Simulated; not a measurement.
The numbers below are computed, except where a source is named.
Species: Cs46+. Configuration: 1s1 2s2 2p5 3d1 (not the ground configuration). Level of theory: non-relativistic Kohn-Sham, PW91, spin-polarised, spherical densities, point nucleus; open shells are filled with parallel spins first (spin-orbit coupling, left out, can overturn this in heavy ions); relativity is left out, which matters for an element this heavy (a radial shooting solver on a logarithmic mesh with Libxc functionals).

Local quantities along the radius. ELF = 1/(1 + alpha^2) is the electron localisation function; alpha = (tau - tau_W)/tau_unif compares the Pauli kinetic energy density with that of the uniform gas (summed over spins); r v_xc is r times the local exchange-correlation potential of spin up (hartree bohr).

r (bohr)	ELF	alpha	r v_xc
0.001133	0.999	0.03037	-0.09052
0.001406	0.999	0.03162	-0.1026
0.001745	0.999	0.03324	-0.1172
0.002183	0.999	0.03547	-0.1355
0.002709	0.999	0.03836	-0.1567
0.003362	0.998	0.04228	-0.1818
0.004173	0.998	0.04772	-0.2113
0.005179	0.997	0.05547	-0.2452
0.006428	0.996	0.06691	-0.2835
0.007978	0.993	0.08447	-0.3256
0.009981	0.987	0.1141	-0.3720
0.01239	0.974	0.1633	-0.4171
0.01537	0.940	0.2520	-0.4595
0.01908	0.851	0.4192	-0.4954
0.02368	0.652	0.7306	-0.5218
0.02939	0.397	1.232	-0.5390
0.03648	0.252	1.721	-0.5521
0.04563	0.272	1.636	-0.5837
0.05664	0.456	1.092	-0.6735
0.07029	0.686	0.6760	-0.7830
0.08724	0.808	0.4881	-0.8558
0.1083	0.826	0.4592	-0.8712
0.1344	0.729	0.6091	-0.8248
0.1668	0.431	1.148	-0.7372
0.2086	0.146	2.415	-0.6430
0.259	0.066	3.770	-0.5556
0.3214	0.033	5.416	-0.4394
0.3989	0.010	10.06	-0.4094
0.495	0.001	27.91	-0.4740
0.6144	0.000	127.7	-0.04134
0.7625	0.000	1072	-0.0009121

On this mesh the ELF has minima near r = 0.041 bohr, which separate the shells, and maxima near 0.098 (0.83).

Run time: the calculation behind this took 0.13 s of wall time on one thread of Arm Neoverse N1. The host was shared with other jobs.
